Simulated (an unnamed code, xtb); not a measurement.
One start relaxed at several levels (xtb for GFN2-xTB, else the unnamed code in def2-TZVP; the unnamed code runs restricted): Ge3Se2, start arrangement: trigonal bipyramid, atoms in the order Se-Ge-Ge-Se-Ge.

```xyz
5

Se    -0.0765     1.0659    -0.9784
Ge    -1.1533    -0.3168     0.8179
Ge     1.2298    -0.7492     0.1606
Se     0.6359     1.3480     1.4189
Ge    -0.6359    -1.3480    -1.4189
```
Charge 0, spin multiplicity 1.

The start has about Cs symmetry, which a relaxation tends to keep; saddle points are then followed down their imaginary modes, and whether a run stops on one can hang on numerical noise. Bonds are judged by distance (1.2 times the sum of covalent radii, 1.32 for bridging hydrogen, 1.5 where pieces are held stiffly; atoms across a flat four-ring of two O, N, S or halogen bridges, and doubly bridged s-block atoms, are not joined).

| level | first stationary point | lowering from it (kcal/mol) | final structure | point group | Ge–Ge bonds (Å) | Ge–Se bonds (Å) | lowest mode (cm⁻¹) | rough cost (core-s, shared machine) |
|---|---|---|---|---|---|---|---|---|
| GFN2-xTB | first-order saddle, 66i cm⁻¹ | 5.8 | three-dimensional, 7 bonds (2 Ge with 3 neighbours, 1 Ge with 4 neighbours, 2 Se with 2 neighbours) [Se]1[Ge]2=[Ge]3[Se][Ge]123 | Cs | 2.739 to 2.817 | 2.278 to 2.534 | 30 | - |
| B3LYP (VWN5)-D3(BJ) | minimum | 0.0 | … | Cs | … | … | 73 | 2000 |

**Question.** Estimate the withheld B3LYP (VWN5)-D3(BJ) entries.

**Answer.** 
- B3LYP (VWN5)-D3(BJ), final structure: three-dimensional, 8 bonds (1 Ge with 3 neighbours, 2 Ge with 4 neighbours, 1 Se with 2 neighbours, 1 Se with 3 neighbours)
- B3LYP (VWN5)-D3(BJ), Ge–Ge bonds (Å): 2.586 to 2.755
- B3LYP (VWN5)-D3(BJ), Ge–Se bonds (Å): 2.421 to 2.607

The multiplicity was held at 1; other spin states were not compared, and one may lie lower.
B3LYP (VWN5)-D3(BJ): Another start of this set ends 17.2 kcal/mol lower at this level (three-dimensional, 8 bonds (2 Ge with 3 neighbours, 1 Ge with 4 neighbours, 2 Se with 3 neighbours); C2v).
